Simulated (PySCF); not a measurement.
Structure from NMR data

The spectra below were simulated for a compound C4H8N2Si2.

$^{1}$H NMR (400 MHz, computed): δ 3.54 (s, 3H), 3.04 (s, 3H), 2.18 (s, 1H), 0.33 (br s, 1H).

$^{13}$C{$^{1}$H} NMR (computed): δ 124.6 (C), 103.8 (CH), 89.1 (C), 33.0 (CH3).

Theory: GFN2-xTB structure, PBE0/pcSseg-1 with gauge-including orbitals, in PySCF 2.14.0 with density-fitted response routines (no solvent, non-relativistic, averaged over atoms made equivalent by symmetry, fast rotation or ring inversion, single conformer).

Referencing at the same level of theory: $^{1}$H (σref 31.72) and $^{13}$C (σref 186.93) vs TMS.

Choose the structure that fits.
A. N#C[C@@H]1C=C1N([SiH3])[SiH3]
B. C#C[Si@]([SiH3])(C#N)NC
C. C=N[C@H]1[SiH2][C@@H](C#N)[SiH2]1

Results:

B. 

Rings plus π bonds: 4 (no ring in the answer). 4 carbon signals for 4 carbons: no two carbons are equivalent. Carbon types of the structure: 2 × C, 1 × CH, 1 × CH3, leaving 4 H on heteroatoms. δC 124.6: nitrile carbon; typical of a nitrile. δC 103.8: terminal alkyne carbon; sp carbons lie upfield of alkene carbons because the cylindrical π system leaves one tensor component strongly shielded. δC 89.1: alkyne carbon; sp carbons lie upfield of alkene carbons because the cylindrical π system leaves one tensor component strongly shielded. δC 33.0: methyl carbon bonded to N; deshielded by the electronegative neighbour. δH 3.04: hydrogen on a methyl carbon bonded to N; its carbon carries N, hence the downfield position.

The others: N#C[C@@H]1C=C1N([SiH3])[SiH3] has carbons computed at 128.8, 127.2, 70.6, 7.0, with a different DEPT pattern; C=N[C@H]1[SiH2][C@@H](C#N)[SiH2]1 would give 6 signals for carbon-bound and other non-exchanging H, not 3.

OH/NH shifts are gas-phase values; hydrogen bonding in solution moves them, usually downfield. Shifts are as computed. Against solution values, carbons near 30 ppm lie about +3 ppm off and those near 130 ppm about +5 ppm. Of 1309 compounds with measured shifts, 239 miss one by over three times the rms of a fit or turn the order of signals round; such compounds aren't used in these exercises. Multiplicities follow the n + 1 count of equivalent neighbours, as no J values were calculated; m marks all less simple cases, F and P coupling included.

Timing: 3 timed runs behind this (PBE0/pcSseg-1 NMR shielding; inputs of 16 atoms) needed 56 to 70 s of wall time each, on one thread of Arm Neoverse N1. The hosts were shared with other jobs.
